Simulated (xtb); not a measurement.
Species: Si29H35-F (charge 0, multiplicity 1).

Level of theory: GFN2-xTB in xtb.

```
xtb start.xyz --ohess tight --gfn 2 --chrg 0 --uhf 0 --iterations 400

# start.xyz
65

F     -3.584500    -3.593400     0.893800
Si    -2.663100    -2.670100    -0.105200
Si    -4.113300    -1.472800    -1.497000
Si    -2.737400    -0.051700    -2.738700
Si    -1.475400    -1.476900    -4.093200
Si    -0.047000    -2.737900    -2.740100
Si    -1.467000    -4.117700    -1.499400
Si     1.397300    -1.398700    -1.402000
Si     2.732500     0.053000    -2.732700
Si     4.088000     1.480400    -1.477000
Si     2.730800     2.733200    -0.050500
Si     1.475800     4.090000    -1.476500
Si     0.050100     2.732400    -2.732100
Si     1.477400     1.478900    -4.089800
Si    -1.400600     1.395900    -1.401200
Si    -2.733200     2.728600     0.051600
Si    -1.477800     4.086400     1.476600
Si    -0.054700     2.730200     2.733200
Si    -1.477800     1.479700     4.097100
Si    -2.746300     0.055100     2.748800
Si    -4.096800     1.476900     1.476300
Si    -1.379900    -1.379400     1.429700
Si     0.057300    -2.742000     2.752500
Si     1.485400    -1.474100     4.098200
Si     2.731000    -0.049100     2.732100
Si     4.087700    -1.475500     1.476200
Si     2.728700    -2.730500     0.052000
Si     1.478300    -4.093600     1.480300
Si     1.397200     1.400400     1.398800
Si     0.004400     0.004100     0.002200
H     -4.836300    -2.390800    -2.397800
H     -5.214300    -0.794100    -0.806400
H     -3.581600     0.816400    -3.585500
H     -2.381600    -2.384800    -4.819200
H     -0.789400    -0.790600    -5.190100
H      0.822900    -3.579900    -3.587100
H     -2.385300    -4.839000    -2.401000
H     -0.787100    -5.219400    -0.812900
H      3.577000    -0.818500    -3.576700
H      5.187000     0.795600    -0.793200
H      4.808200     2.389200    -2.386000
H      3.575200     3.577900     0.820000
H      0.788000     5.185300    -0.790200
H      2.383400     4.814100    -2.383500
H     -0.820900     3.576200    -3.576300
H      0.791500     0.792900    -5.186600
H      2.385000     2.386800    -4.812900
H     -3.576400     3.573500    -0.820300
H     -2.386000     4.810100     2.384000
H     -0.790900     5.182900     0.789900
H      0.818300     3.574700     3.575200
H     -2.380800     2.391600     4.821600
H     -0.788100     0.793200     5.192500
H     -3.590400    -0.815400     3.592200
H     -5.196500     0.795600     0.788600
H     -4.817700     2.390500     2.381500
H     -0.812100    -3.585500     3.598000
H      0.801800    -0.784900     5.195300
H      2.397200    -2.378400     4.820700
H      3.577300     0.823100     3.573100
H      4.815900    -2.380600     2.382600
H      5.179900    -0.786500     0.786100
H      3.573300    -3.576100    -0.817500
H      0.794600    -5.191600     0.793000
H      2.391700    -4.815300     2.384800
```

Output:

```
[...]
eigval :     2187.06  2187.62  2188.52  2216.10  2217.53  2219.33
eigval :     2220.15  2221.46  2221.92
 reduced masses (amu)
   1: 26.17   2: 25.94   3: 26.46   4: 26.81   5: 25.79   6: 26.58   7: 24.80   8: 24.98
   9: 25.73  10: 25.78  11: 26.67  12: 26.74  13: 24.91  14: 26.73  15: 21.35  16: 22.81
  17: 21.18  18: 23.91  19: 26.28  20: 26.18  21: 22.59  22: 22.77  23: 22.70  24: 25.65
  25: 26.07  26: 26.58  27: 24.70  28: 25.10  29: 25.17  30: 25.01  31: 23.25  32: 25.96
  33: 26.54  34: 25.85  35: 26.99  36: 27.02  37: 26.12  38: 26.08  39: 25.91  40: 26.41
  41: 25.69  42: 25.47  43: 24.02  44: 24.10  45: 23.99  46: 25.68  47: 25.20  48: 25.52
  49: 25.50  50: 22.11  51: 24.86  52: 24.86  53: 24.94  54:  8.00  55:  8.24  56:  7.96
  57: 10.75  58: 10.61  59: 13.01  60: 22.78  61: 20.51  62: 16.71  63: 16.67  64: 19.05
  65:  5.40  66:  6.64  67: 23.23  68: 23.30  69: 21.24  70: 11.25  71: 22.09  72: 21.87
  73: 17.72  74: 17.27  75: 19.47  76: 22.62  77: 24.47  78: 21.71  79: 22.12  80: 21.73
  81: 21.58  82: 21.70  83: 21.62  84: 21.24  85: 20.57  86: 22.64  87: 23.68  88: 23.72
  89: 23.82  90:  5.01  91:  5.45  92:  7.52  93:  7.91  94: 19.95  95: 16.68  96: 17.41
  97: 19.23  98: 18.60  99: 19.67 100: 21.20 101: 21.24 102: 18.67 103: 20.90 104: 18.09
 105: 17.83 106:  8.88 107:  5.55 108:  6.39 109:  8.84 110:  8.61 111:  8.18 112:  8.92
 113:  6.95 114:  5.09 115:  7.28 116:  6.65 117:  6.69 118:  7.15 119:  6.24 120:  6.57
 121:  4.58 122:  8.02 123:  3.64 124:  3.87 125:  4.07 126:  4.66 127:  3.57 128:  4.67
 129:  3.93 130:  3.97 131:  4.32 132:  5.47 133:  5.57 134:  5.77 135:  5.32 136:  5.66
 137:  5.84 138:  5.83 139:  5.84 140:  5.17 141:  5.13 142:  5.54 143:  5.52 144:  4.95
 145:  5.36 146:  5.29 147:  5.39 148: 22.81 149:  2.20 150:  2.22 151:  2.21 152:  2.26
 153:  2.21 154:  2.21 155:  2.13 156:  2.16 157:  2.21 158:  2.18 159:  2.20 160:  2.19
 161:  1.92 162:  1.91 163:  1.89 164:  1.89 165:  1.91 166:  1.89 167:  1.93 168:  1.90
 169:  1.89 170:  1.89 171:  1.90 172:  1.93 173:  1.94 174:  1.94 175:  1.90 176:  1.89
 177:  1.90 178:  1.89 179:  1.89 180:  1.88 181:  1.89 182:  1.88 183:  1.87 184:  1.78
 185:  1.78 186:  1.78 187:  1.82 188:  1.82 189:  1.82 190:  1.86 191:  1.83 192:  1.84
 193:  1.84 194:  1.83 195:  1.83
 IR intensities (km·mol⁻¹)
   1:  0.00   2:  0.02   3:  0.01   4:  0.01   5:  0.03   6:  0.01   7:  0.06   8:  0.05
   9:  0.02  10:  0.02  11:  0.00  12:  0.03  13:  0.16  14:  0.05  15:  0.00  16:  0.08
  17:  0.01  18:  0.20  19:  1.62  20:  2.39  21:  1.81  22:  2.16  23:  2.50  24:  2.18
  25:  0.50  26:  0.02  27:  7.17  28:  8.28  29:  9.44  30:  5.47  31:  5.05  32:  0.38
  33:  0.53  34:  0.22  35:  0.02  36:  0.00  37:  0.12  38:  0.57  39:  2.22  40:  0.43
  41:  0.07  42:  0.40  43:  0.26  44:  0.11  45:  1.58  46:  2.05  47:  1.99  48:  1.98
  49:  3.38  50:  0.13  51:  4.08  52:  4.24  53:  4.03  54:  0.29  55:  0.35  56:  0.02
  57:  9.83  58: 10.20  59:  5.66  60:  6.81  61:  0.15  62:  0.06  63:  0.00  64:  0.02
  65:  0.00  66:  0.14  67:  0.01  68:  0.36  69:  0.14  70:  0.01  71:  0.76  72:  0.45
  73:  0.28  74:  4.85  75: 13.06  76: 21.70  77:  9.96  78:  8.18  79:  7.93  80:  7.19
  81:  0.15  82:  1.56  83:  1.14  84:  2.56  85:  0.38  86:  3.85  87: 45.82  88: 38.25
  89: 21.33  90:  0.09  91:  0.16  92:  0.04  93:  0.01  94:  0.26  95:  0.70  96:  0.09
  97:  0.02  98:  0.01  99:  0.79 100:  1.12 101:  4.18 102:  0.24 103:  5.52 104:  0.08
 105:  0.01 106:  0.60 107:  0.47 108:  0.04 109:  0.52 110:  1.12 111:  0.10 112:  0.04
 113:  2.76 114:  0.68 115:  0.09 116:  0.30 117:  0.16 118:  0.04 119:  0.42 120:  0.17
 121: 37.11 122: 11.76 123: 33.16 124:177.35 125: 87.30 126:367.09 127:  3.87 128:404.86
 129:  2.12 130:  4.03 131: 10.37 132: 11.26 133:  1.05 134: 15.74 135: 24.10 136: 20.89
 137: 30.97 138: 32.89 139: 57.94 140:  3.16 141:  2.29 142:  0.76 143:  2.29 144:  8.93
 145:799.33 146:891.97 147:820.67 148:111.62 149:  0.20 150:  3.39 151:  0.04 152: 36.98
 153: 19.89 154: 25.75 155:303.30 156:259.20 157:****** 158:****** 159:****** 160:  5.29
 161: 66.41 162: 67.58 163:  1.00 164:  7.16 165: 41.23 166: 76.74 167:115.52 168: 39.83
 169:****** 170:****** 171:762.93 172: 12.91 173: 15.20 174:  2.15 175:  0.87 176: 11.48
 177: 66.80 178: 19.92 179: 22.97 180:962.15 181:****** 182:****** 183:336.31 184:  3.42
 185: 13.01 186: 11.73 187:170.26 188:188.04 189:208.03 190:117.18 191:186.72 192:157.39
 193:280.93 194:147.19 195:151.09
 Raman intensities (Ä⁴*amu⁻¹)
   1:  0.00   2:  0.00   3:  0.00   4:  0.00   5:  0.00   6:  0.00   7:  0.00   8:  0.00
   9:  0.00  10:  0.00  11:  0.00  12:  0.00  13:  0.00  14:  0.00  15:  0.00  16:  0.00
  17:  0.00  18:  0.00  19:  0.00  20:  0.00  21:  0.00  22:  0.00  23:  0.00  24:  0.00
  25:  0.00  26:  0.00  27:  0.00  28:  0.00  29:  0.00  30:  0.00  31:  0.00  32:  0.00
  33:  0.00  34:  0.00  35:  0.00  36:  0.00  37:  0.00  38:  0.00  39:  0.00  40:  0.00
  41:  0.00  42:  0.00  43:  0.00  44:  0.00  45:  0.00  46:  0.00  47:  0.00  48:  0.00
  49:  0.00  50:  0.00  51:  0.00  52:  0.00  53:  0.00  54:  0.00  55:  0.00  56:  0.00
  57:  0.00  58:  0.00  59:  0.00  60:  0.00  61:  0.00  62:  0.00  63:  0.00  64:  0.00
  65:  0.00  66:  0.00  67:  0.00  68:  0.00  69:  0.00  70:  0.00  71:  0.00  72:  0.00
  73:  0.00  74:  0.00  75:  0.00  76:  0.00  77:  0.00  78:  0.00  79:  0.00  80:  0.00
  81:  0.00  82:  0.00  83:  0.00  84:  0.00  85:  0.00  86:  0.00  87:  0.00  88:  0.00
  89:  0.00  90:  0.00  91:  0.00  92:  0.00  93:  0.00  94:  0.00  95:  0.00  96:  0.00
  97:  0.00  98:  0.00  99:  0.00 100:  0.00 101:  0.00 102:  0.00 103:  0.00 104:  0.00
 105:  0.00 106:  0.00 107:  0.00 108:  0.00 109:  0.00 110:  0.00 111:  0.00 112:  0.00
 113:  0.00 114:  0.00 115:  0.00 116:  0.00 117:  0.00 118:  0.00 119:  0.00 120:  0.00
 121:  0.00 122:  0.00 123:  0.00 124:  0.00 125:  0.00 126:  0.00 127:  0.00 128:  0.00
 129:  0.00 130:  0.00 131:  0.00 132:  0.00 133:  0.00 134:  0.00 135:  0.00 136:  0.00
 137:  0.00 138:  0.00 139:  0.00 140:  0.00 141:  0.00 142:  0.00 143:  0.00 144:  0.00
 145:  0.00 146:  0.00 147:  0.00 148:  0.00 149:  0.00 150:  0.00 151:  0.00 152:  0.00
Molecule has the following symmetry elements: (sigma)
It seems to be the Cs point group
 153:  0.00 154:  0.00 155:  0.00 156:  0.00 157:  0.00 158:  0.00 159:  0.00 160:  0.00
 161:  0.00 162:  0.00 163:  0.00 164:  0.00 165:  0.00 166:  0.00 167:  0.00 168:  0.00
 169:  0.00 170:  0.00 171:  0.00 172:  0.00 173:  0.00 174:  0.00 175:  0.00 176:  0.00
 177:  0.00 178:  0.00 179:  0.00 180:  0.00 181:  0.00 182:  0.00 183:  0.00 184:  0.00
 185:  0.00 186:  0.00 187:  0.00 188:  0.00 189:  0.00 190:  0.00 191:  0.00 192:  0.00
 193:  0.00 194:  0.00 195:  0.00
 output can be read by thermo (or use thermo option).
 writing <g98.out> molden fake output.
 recommended (thermochemical) frequency scaling factor: 1.0
           -------------------------------------------------
          |             Thermodynamic Functions             |
           -------------------------------------------------

cs  symmetry found (for desy threshold:  0.10E+00) used in thermo

          ...................................................
          :                      SETUP                      :
          :.................................................:
          :  # frequencies                         189      :
          :  # imaginary freq.                       0      :
          :  linear?                             false      :
          :  only rotor calc.                    false      :
          :  symmetry                               cs      :
          :  rotational number                       1      :
          :  scaling factor                  1.0000000      :
          :  rotor cutoff                   50.0000000 cm⁻¹ :
          :  imag. cutoff                  -20.0000000 cm⁻¹ :
          :.................................................:

    mode    ω/cm⁻¹     T·S(HO)/kcal·mol⁻¹    T·S(FR)/kcal·mol⁻¹   T·S(vib)
   ------------------------------------------------------------------------
       1     27.09    -1.79830 (  7.94%)    -1.23804 ( 92.06%)    -1.28251
       2     43.80    -1.51436 ( 37.07%)    -1.09573 ( 62.93%)    -1.25092
       3     46.86    -1.47454 ( 43.55%)    -1.07574 ( 56.45%)    -1.24943
       4     47.29    -1.46918 ( 44.45%)    -1.07305 ( 55.55%)    -1.24913
       5     64.35    -1.28776 ( 73.29%)    -0.98180 ( 26.71%)    -1.20603
       6     64.60    -1.28544 ( 73.59%)    -0.98063 ( 26.41%)    -1.20495
       7     70.27    -1.23606 ( 79.60%)    -0.95573 ( 20.40%)    -1.17886
       8     73.61    -1.20886 ( 82.45%)    -0.94199 ( 17.55%)    -1.16201
       9     79.30    -1.16521 ( 86.35%)    -0.91991 ( 13.65%)    -1.13173
      10     80.27    -1.15810 ( 86.91%)    -0.91631 ( 13.09%)    -1.12646
      11     81.25    -1.15100 ( 87.46%)    -0.91272 ( 12.54%)    -1.12111
      12     81.93    -1.14610 ( 87.82%)    -0.91024 ( 12.18%)    -1.11737
      13     87.30    -1.10904 ( 90.28%)    -0.89145 (  9.72%)    -1.08790
      14     87.60    -1.10703 ( 90.40%)    -0.89043 (  9.60%)    -1.08624
      15     92.55    -1.07495 ( 92.15%)    -0.87414 (  7.85%)    -1.05919
      16     93.60    -1.06840 ( 92.47%)    -0.87081 (  7.53%)    -1.05352
      17     94.33    -1.06389 ( 92.68%)    -0.86851 (  7.32%)    -1.04959
      18     99.37    -1.03356 ( 93.98%)    -0.85307 (  6.02%)    -1.02269
      19    100.58    -1.02653 ( 94.24%)    -0.84949 (  5.76%)    -1.01634
      20    103.22    -1.01152 ( 94.78%)    -0.84183 (  5.22%)    -1.00267
      21    108.79    -0.98103 ( 95.73%)    -0.82625 (  4.27%)    -0.97442
      22    112.14    -0.96350 ( 96.20%)    -0.81728 (  3.80%)    -0.95794
      23    113.01    -0.95902 ( 96.31%)    -0.81498 (  3.69%)    -0.95370
      24    128.63    -0.88446 ( 97.77%)    -0.77663 (  2.23%)    -0.88205
      25    133.63    -0.86260 ( 98.08%)    -0.76533 (  1.92%)    -0.86073
      26    138.22    -0.84328 ( 98.32%)    -0.75532 (  1.68%)    -0.84180
      27    139.86    -0.83656 ( 98.39%)    -0.75184 (  1.61%)    -0.83520
      28    140.71    -0.83307 ( 98.43%)    -0.75002 (  1.57%)    -0.83177
      29    144.71    -0.81713 ( 98.59%)    -0.74173 (  1.41%)    -0.81607
      30    145.50    -0.81404 ( 98.62%)    -0.74012 (  1.38%)    -0.81303
      31    145.59    -0.81366 ( 98.63%)    -0.73992 (  1.37%)    -0.81265
      32    147.58    -0.80594 ( 98.70%)    -0.73590 (  1.30%)    -0.80503
      33    148.31    -0.80315 ( 98.72%)    -0.73444 (  1.28%)    -0.80227
      34    159.15    -0.76321 ( 99.04%)    -0.71354 (  0.96%)    -0.76273
      35    166.53    -0.73771 ( 99.19%)    -0.70013 (  0.81%)    -0.73741
      36    167.95    -0.73293 ( 99.22%)    -0.69760 (  0.78%)    -0.73266
      37    170.44    -0.72470 ( 99.26%)    -0.69325 (  0.74%)    -0.72447
      38    170.86    -0.72331 ( 99.27%)    -0.69252 (  0.73%)    -0.72308
      39    171.92    -0.71985 ( 99.29%)    -0.69069 (  0.71%)    -0.71965
      40    186.85    -0.67348 ( 99.49%)    -0.66602 (  0.51%)    -0.67344
      41    200.62    -0.63429 ( 99.62%)    -0.64496 (  0.38%)    -0.63433
      42    202.42    -0.62939 ( 99.63%)    -0.64231 (  0.37%)    -0.62944
      43    203.62    -0.62615 ( 99.64%)    -0.64055 (  0.36%)    -0.62620
      44    209.67    -0.61017 ( 99.68%)    -0.63188 (  0.32%)    -0.61024
      45    258.61    -0.49825 ( 99.86%)    -0.56973 (  0.14%)    -0.49835
      46    263.13    -0.48923 ( 99.87%)    -0.56460 (  0.13%)    -0.48933
      47    264.07    -0.48738 ( 99.87%)    -0.56354 (  0.13%)    -0.48748
      48    292.93    -0.43440 ( 99.92%)    -0.53282 (  0.08%)    -0.43449
      49    295.21    -0.43051 ( 99.92%)    -0.53052 (  0.08%)    -0.43059
      50    296.53    -0.42826 ( 99.92%)    -0.52920 (  0.08%)    -0.42835
   ------------------------------------------------------------------------

   temp. (K)  partition function   enthalpy   heat capacity  entropy
                                   cal/mol     cal/K/mol   cal/K/mol   J/K/mol
 298.15  VIB  0.274E+24            36711.671    219.501    224.471
         ROT  0.715E+08              888.752      2.981     38.921
         INT  0.196E+32            37600.424    222.482    263.392
         TR   0.248E+29             1481.254      4.968     46.141
         TOT                       39081.6776   227.4500   309.5336  1295.0887

       T/K    H(0)-H(T)+PV         H(T)/Eh          T*S/Eh         G(T)/Eh
   ------------------------------------------------------------------------
    298.15    0.622806E-01    0.368162E+00    0.147069E+00    0.221092E+00
   ------------------------------------------------------------------------

         :::::::::::::::::::::::::::::::::::::::::::::::::::::
         ::                  THERMODYNAMIC                  ::
         :::::::::::::::::::::::::::::::::::::::::::::::::::::
         :: total free energy         -72.098356247030 Eh   ::
         ::.................................................::
         :: total energy              -72.319448728036 Eh   ::
         :: zero point energy           0.305881280668 Eh   ::
         :: G(RRHO) w/o ZPVE           -0.084788799662 Eh   ::
         :: G(RRHO) contrib.            0.221092481006 Eh   ::
         :::::::::::::::::::::::::::::::::::::::::::::::::::::

optimized geometry written to: xtbopt.xyz

           -------------------------------------------------
          | TOTAL ENERGY              -72.319448728036 Eh   |
          | TOTAL ENTHALPY            -71.951286829840 Eh   |
          | TOTAL FREE ENERGY         -72.098356247030 Eh   |
          | GRADIENT NORM               0.000410884229 Eh/α |
          | HOMO-LUMO GAP               2.612973495005 eV   |
           -------------------------------------------------

------------------------------------------------------------------------
```

Cost: very roughly 70 core-seconds.
